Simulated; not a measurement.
A set of 12 reactions (group exchange), with CCSD(T)/CBS values in kJ/mol:

| reaction | ΔE |
| --- | --- |
| `CNB(F)[SiH3]` + `FC(F)F` → `FC(F)[SiH3]` + `CNB(F)F` | -149.0 |
| `S[SiH2][TeH]` + `OCC#CS` → `SC#C[TeH]` + `OC[SiH2]S` | 72.5 |
| `CO[SiH2]OC(C)=O` + `O[SiH3]` → `CO[SiH2][SiH2]O` + `CC(=O)O` | 116.2 |
| `FBO[SiH3]` + `Cc1ncc[nH]1` → `CB(F)O[SiH3]` + `c1c[nH]cn1` | -31.9 |
| `O[SiH2]/N=C/F` + `OC(O)CF` → `O[SiH2]C(O)O` + `F/C=N\CF` | 117.9 |
| `[CH3][GeH2][AlH][C]#N` + `CC(F)Br` → `[CH3][AlH][GeH2][CH3]` + `N#CC(F)Br` | 107.6 |
| `[CH3][Sn]([OH])([Cl])[Cl]` + `[CH3][Mg][Cl]` → `C[CH2][Mg][Cl]` + `[OH][SnH]([Cl])[Cl]` | 75.2 |
| `CB(C)S` + `[GaH2][SnH3]` → `[CH3][SnH2][GaH2]` + `CBS` | 17.9 |
| `[SeH][Si]([SeH])([SeH])[SeH]` + `CBCl` → `CB(Cl)[SeH]` + `[SeH][SiH]([SeH])[SeH]` | -7.7 |
| `OC(=S)O[SiH3]` + `BCC#C` → `BC([SiH3])C#C` + `OC(O)=S` | 79.9 |
| `C[O][In]([CH3])[SH]` + `CC(N)N` → `C[O][In]([CH3])[NH2]` + `CC(N)S` | 76.8 |
| `F[SiH](F)[GeH3]` + `C=C` → `C=C[SiH](F)F` + GeH₄ | -7.7 |

Isolated molecules relaxed with PBE0-D4/def2-TZVP; ΔE leaves out vibrations. CCSD(T)/CBS adds triple-zeta CCSD(T) − MP2 to the extrapolated MP2 energy (def2 sets, frozen cores). This one scheme is used for every species. Double bonds are as drawn, so ΔE can hold a change between cis and trans. DFT in def2-TZVPP. B3LYP here is the variant with VWN-RPA as its local correlation; programs differ in this. Elements past krypton have def2 core potentials. For Br, Ga, Ge, In, Mg, Se, Sn, Te outer-core shells are correlated without core-valence functions, which leaves a few kJ/mol of doubt a bond. Scalar relativity is left out up to krypton. Each species was taken in one conformer, which may not be the lowest.

(1) Give the mean, mean absolute and largest difference (level minus CCSD(T)/CBS, kJ/mol) for: PBE0-D4, B3LYP-D4, ωB97X-V, ωB97M-V, PBE, PBE0, B3LYP, HF/def2-TZVPP, MP2/def2-TZVPP, SCS-MP2/def2-TZVPP, HF/def2-QZVPP, MP2/def2-QZVPP, SCS-MP2/def2-QZVPP, CCSD/CBS(def2). (An estimate is asked.)

The largest T1 diagnostic in the set is 0.016, for `OC(O)=S` (customary mark 0.02).

CCSD(T)/CBS is a level of theory with its own doubt, and the functionals carry their triple-zeta basis error, so these figures describe this set and don't rank the functionals.

Results:

(1) Computed: 
```
             level  mean  mean absolute  largest
           PBE0-D4  -0.9            9.0    -20.0
          B3LYP-D4  -0.8            4.0     -9.9
           ωB97X-V   0.0            3.8      8.1
           ωB97M-V  -0.1            3.1      8.0
               PBE  -4.2           11.7    -29.8
              PBE0  -1.4            9.2    -21.1
             B3LYP  -1.4            4.6     -7.6
     HF/def2-TZVPP   6.1           11.3     21.9
    MP2/def2-TZVPP   0.4            2.9      8.4
SCS-MP2/def2-TZVPP   0.2            3.3     10.0
     HF/def2-QZVPP   6.2           11.6     22.8
    MP2/def2-QZVPP   0.7            3.2      8.3
SCS-MP2/def2-QZVPP   0.4            3.5      9.7
    CCSD/CBS(def2)   0.7            1.7     -3.7
```

Wall times of runs on species here (5 to 15 atoms): PBE0-D4/def2-TZVPP single point (48 runs), 0.5 to 8 s each on 2 to 4 threads, plus one NVIDIA H100 GPU for 5 of the runs; wB97X-V/def2-TZVPP single point (48 runs), 1.5 to 17 s each on 2 to 4 threads, plus one NVIDIA H100 GPU for 5 of the runs; wB97M-V/def2-TZVPP single point (48 runs), 2 to 25 s each on 2 to 4 threads, plus one NVIDIA H100 GPU for 5 of the runs; MP2/def2-QZVPP single point (42 runs), 3.7 to 41 s each on 2 to 4 threads, plus one NVIDIA H100 GPU for 6 of the runs; PBE0-D4/def2-TZVP relaxation (48 runs), 2.5 s to 3.3 min each on 2 to 4 threads, plus one NVIDIA H100 GPU for 6 of the runs; PBE0-D4/def2-TZVP vibrational analysis (38 runs), 11 s to 4.2 min each on 2 to 4 threads, plus one NVIDIA H100 GPU for 3 of the runs. They ran on various AMD EPYC, Arm Neoverse and Intel Xeon processors (where recorded). Some hosts and some GPUs were shared, and the program was a development build.
